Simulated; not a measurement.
Values are calculated unless marked as measured or tabulated.
The hassium ion Hs+ inside a hard spherical wall (all orbitals vanish at R), configuration held at [Rn] 5f14 6d5 7s2 and not refilled when levels cross. Level of theory: scalar-relativistic Kohn-Sham, PBE, spin-unpolarised, spherical densities, finite nucleus; Fermi nuclear charge, rms radius 5.97 fm (estimated from 0.836 A^(1/3) + 0.57 fm) (a radial shooting solver on a logarithmic mesh with Libxc functionals). Eigenvalues in eV, with the zero of energy where the potential of the charges vanishes at infinity; a dash marks a level that is unbound or too diffuse for the functional's potential to be trusted. A positive occupied level is held by the wall or, in an anion where self-interaction has pushed it up, behind a barrier. The pressure on the wall is -dE/dV.

R (bohr)  E (hartree)  kinetic (hartree)    e(6p)    e(5f)    e(7s)    e(6d)  e(7p, empty)  e(7d, empty)  pressure (GPa)
free      -42524.7963          54614.920  -56.997  -52.984  -15.689  -14.133        -7.194             -               0
20        -42524.7963          54614.920  -56.997  -52.984  -15.689  -14.133        -7.194             -        < 0.0001
15        -42524.7963          54614.920  -56.997  -52.984  -15.689  -14.133        -7.194             -        < 0.0001
12        -42524.7963          54614.920  -56.997  -52.984  -15.689  -14.133        -7.193        -1.960        < 0.0001
8         -42524.7959          54614.925  -56.978  -52.965  -15.673  -14.117        -7.060        -0.396          0.0221
4         -42524.4232          54617.319  -52.490  -48.058  -10.261   -9.790         4.198        25.338            93.7
3.5       -42523.9036          54620.002  -49.116  -44.207   -4.711   -6.038        13.811        41.390             303
3         -42522.5591          54626.407  -43.149  -37.286    7.444    1.417        33.356        70.500            1110
2         -42505.0797          54700.602    0.020    6.534   118.46   61.600        184.14        259.99           29200
1.5       -42444.5435          54927.923   111.05   88.613   386.41   209.57        506.51        624.30          261000

Time and hardware: 10 timed runs behind this took 0.14 to 0.17 s of wall time each (median 0.15 s), on one thread (processor not recorded).
